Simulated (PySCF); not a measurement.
PySCF was given this input:
```python
from pyscf import gto, scf
from pyscf.hessian import thermo

mol = gto.Mole()
mol.atom = '''
    C     1.20302153   -0.14563870    0.25409492
    C    -0.32303178   -0.39560479    0.21446058
    F    -0.97298328    0.58906311   -0.51197286
    H     1.68878317   -0.92876687    0.82771526
    H     1.61353373   -0.14385101   -0.75099488
    H     1.41884893    0.81171489    0.71844566
    H    -0.71994975   -0.41646329    1.23897127
    H    -0.52430502   -1.37674076   -0.23771459
'''
mol.basis = 'sto-3g'
mol.verbose = 3
mol.nucprop = {4: {'mass': 2.0141018}}
mol.build()

mf = scf.RHF(mol)
mf.kernel()
hess = mf.Hessian().kernel()
freq = thermo.harmonic_analysis(mf.mol, hess)
thermo.dump_normal_mode(mf.mol, freq)
th = thermo.thermo(mf, freq['freq_au'], 298.15, 101325)
print('ZPE / Eh', th['ZPE'][0])
```

Problem. What does this run give for the harmonic frequencies (imaginary ones negative), number of basis functions, zero-point energy?

Solution. 
```json
{
  "harmonic frequencies (imaginary ones negative)": "198, 435, 899, 926, 1237, 1338, 1371, 1498, 1574, 1590, 1702, 1806, 1828, 2712, 3545, 3645, 3655, 3759 cm⁻¹",
  "number_of_basis_functions": "20",
  "zero_point_energy": "48.2 kcal/mol"
}
```
